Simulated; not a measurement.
The fermium ion Fm86+, configuration [Ne] 3s2 3p2 (the NIST ground configuration).

Method: scalar-relativistic Kohn-Sham, r2SCAN, spin-polarised, spherical densities, finite nucleus; open shells are filled with parallel spins first (spin-orbit coupling, left out, can overturn this in heavy ions); meta-GGA in the generalised Kohn-Sham scheme; Fermi nuclear charge, rms radius 5.89 fm (estimated from 0.836 A^(1/3) + 0.57 fm); computed with a radial shooting solver on a logarithmic mesh with Libxc functionals.

Energy parts (hartree):
| part | energy |
|---|---|
| total | -24095.3301 |
| kinetic | 31385.8473 |
| electron-nucleus | -56887.2634 |
| Hartree | 1641.2361 |
| exchange-correlation | -235.1501 |

Orbitals (lengths in bohr, moments of r in powers of bohr; <r^-3> diverges for s and p1/2):
orbital  occ.  eigenvalue (hartree)  <r^-3>  <1/r>      <r>
1s up       1             -5566.910       -  143.8  0.01199
1s down     1             -5566.245       -  143.8  0.01199
2s up       1             -1323.710       -  34.33  0.04983
2s down     1             -1323.405       -  34.32  0.04982
2p up       3             -1125.254   70120  27.21  0.04745
2p down     3             -1124.710   70070  27.21  0.04745
3s up       1             -532.3164       -  13.41   0.1223
3s down     1             -530.3404       -  13.40   0.1223
3p up       2             -475.3225   20740  11.43   0.1254
3p down     0             -473.3864   20730  11.43   0.1255

The highest occupied level is 3p up at -12934.2 eV. For comparison, the ionisation energy in NIST's Atomic Spectra Database is 14180 eV (theoretical). In exact Kohn-Sham theory the highest level is minus the ionisation energy, but local and semilocal functionals leave it too shallow, through self-interaction and a potential that decays too fast; potentials with the right tail come closer. The spin density at the nucleus is -340.8 e/bohr^3 (1s -994.4, 2s 498.3, 3s 155.3). The electron density at the nucleus is 1.362e+07 e/bohr^3 (large components only). The density falls to 0.001 e/bohr^3 at r = 0.40 bohr. Spin moment in Bohr magnetons: 2. Summed over all electrons, <r^2> = 0.09358 bohr^2, which gives a Langevin (diamagnetic) susceptibility term of -0.0741 x 10^-6 cm^3/mol.

Run time: the calculation behind this took 0.12 s of wall time on one thread (processor not recorded).
